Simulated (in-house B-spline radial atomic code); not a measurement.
Whole-atom quantities along the 53-electron series, configuration [Kr] 4d10 4f7. Breit and QED terms are first order and not part of the total energy; the density at the nucleus is averaged over the nuclear charge. Computed with a B-spline radial code for spherical atoms: Dirac-Hartree-Fock, average of the configuration, finite nuclei.

For ions that NIST doesn't list, the configuration is carried over from the isoelectronic series.

```json
{"ion": "Hs55+", "Z": "108", "E/Z² (Eh)": "-3.4932", "Σ<r²> (bohr²)": "2.1278", "n(0)/Z³ (bohr⁻³)": "16.322", "Lamb diamagnetic shielding (ppm)": "17381.7", "repulsion over attraction": "0.079474", "Breit energy (eV)": "1776.49", "vacuum polarisation (eV)": "-604.19", "Dirac less non-relativistic energy (Eh)": "-5246.55"}
{"ion": "Mt56+", "Z": "109", "E/Z² (Eh)": "-3.5125", "Σ<r²> (bohr²)": "2.0701", "n(0)/Z³ (bohr⁻³)": "17.206", "Lamb diamagnetic shielding (ppm)": "17717.9", "repulsion over attraction": "0.078344", "Breit energy (eV)": "1840.8", "vacuum polarisation (eV)": "-644.77", "Dirac less non-relativistic energy (Eh)": "-5501.32"}
{"ion": "Ds57+", "Z": "110", "E/Z² (Eh)": "-3.5321", "Σ<r²> (bohr²)": "2.0146", "n(0)/Z³ (bohr⁻³)": "18.201", "Lamb diamagnetic shielding (ppm)": "18064.6", "repulsion over attraction": "0.077213", "Breit energy (eV)": "1907.33", "vacuum polarisation (eV)": "-688.59", "Dirac less non-relativistic energy (Eh)": "-5768.06"}
{"ion": "Rg58+", "Z": "111", "E/Z² (Eh)": "-3.5521", "Σ<r²> (bohr²)": "1.9612", "n(0)/Z³ (bohr⁻³)": "19.357", "Lamb diamagnetic shielding (ppm)": "18423.2", "repulsion over attraction": "0.076079", "Breit energy (eV)": "1976.24", "vacuum polarisation (eV)": "-736.2", "Dirac less non-relativistic energy (Eh)": "-6047.81"}
{"ion": "Cn59+", "Z": "112", "E/Z² (Eh)": "-3.5724", "Σ<r²> (bohr²)": "1.9097", "n(0)/Z³ (bohr⁻³)": "20.542", "Lamb diamagnetic shielding (ppm)": "18792.1", "repulsion over attraction": "0.074951", "Breit energy (eV)": "2047.47", "vacuum polarisation (eV)": "-787.05", "Dirac less non-relativistic energy (Eh)": "-6339.83"}
{"ion": "Fl61+", "Z": "114", "E/Z² (Eh)": "?", "Σ<r²> (bohr²)": "?", "n(0)/Z³ (bohr⁻³)": "?", "Lamb diamagnetic shielding (ppm)": "?", "repulsion over attraction": "?", "Breit energy (eV)": "?", "vacuum polarisation (eV)": "?", "Dirac less non-relativistic energy (Eh)": "?"}
{"ion": "Mc62+", "Z": "115", "E/Z² (Eh)": "?", "Σ<r²> (bohr²)": "?", "n(0)/Z³ (bohr⁻³)": "?", "Lamb diamagnetic shielding (ppm)": "?", "repulsion over attraction": "?", "Breit energy (eV)": "?", "vacuum polarisation (eV)": "?", "Dirac less non-relativistic energy (Eh)": "?"}
{"ion": "Lv63+", "Z": "116", "E/Z² (Eh)": "?", "Σ<r²> (bohr²)": "?", "n(0)/Z³ (bohr⁻³)": "?", "Lamb diamagnetic shielding (ppm)": "?", "repulsion over attraction": "?", "Breit energy (eV)": "?", "vacuum polarisation (eV)": "?", "Dirac less non-relativistic energy (Eh)": "?"}
{"ion": "Ts64+", "Z": "117", "E/Z² (Eh)": "-3.6801", "Σ<r²> (bohr²)": "1.6779", "n(0)/Z³ (bohr⁻³)": "28.099", "Lamb diamagnetic shielding (ppm)": "20833.1", "repulsion over attraction": "0.069316", "Breit energy (eV)": "2443.77", "vacuum polarisation (eV)": "-1107.22", "Dirac less non-relativistic energy (Eh)": "-8017.08"}
{"ion": "Og65+", "Z": "118", "E/Z² (Eh)": "-3.7031", "Σ<r²> (bohr²)": "1.6362", "n(0)/Z³ (bohr⁻³)": "30.006", "Lamb diamagnetic shielding (ppm)": "21286.9", "repulsion over attraction": "0.068187", "Breit energy (eV)": "2532.08", "vacuum polarisation (eV)": "-1187.33", "Dirac less non-relativistic energy (Eh)": "-8401.42"}
```

Fill in the row of Fl61+.

E/Z² (Eh): -3.6142; Σ<r²> (bohr²): 1.812; n(0)/Z³ (bohr⁻³): 23.202; Lamb diamagnetic shielding (ppm): 19566.6; repulsion over attraction: 0.072698; Breit energy (eV): 2197.54; vacuum polarisation (eV): -900.73; Dirac less non-relativistic energy (Eh): -6965.02.

Fill in the row of Mc62+.

E/Z² (Eh): -3.6357; Σ<r²> (bohr²): 1.7658; n(0)/Z³ (bohr⁻³): 24.747; Lamb diamagnetic shielding (ppm): 19974.6; repulsion over attraction: 0.071568; Breit energy (eV): 2276.72; vacuum polarisation (eV): -964.67; Dirac less non-relativistic energy (Eh): -7300.14.

Fill in the row of Lv63+.

E/Z² (Eh): -3.6577; Σ<r²> (bohr²): 1.7211; n(0)/Z³ (bohr⁻³): 26.333; Lamb diamagnetic shielding (ppm): 20395.7; repulsion over attraction: 0.070444; Breit energy (eV): 2358.69; vacuum polarisation (eV): -1033.04; Dirac less non-relativistic energy (Eh): -7650.11.

With what power of Z does the column «Σ<r²> (bohr²)» change over this range?

A fit of the logarithm of its size against log Z from Z = 108 to 118 has slope -2.97. Unscreened non-relativistic hydrogenic orbitals would give -2.

Cost: 20 timed runs behind this took 0.05 to 1.5 s of wall time each (median 0.4 s), on one thread (processor not recorded).
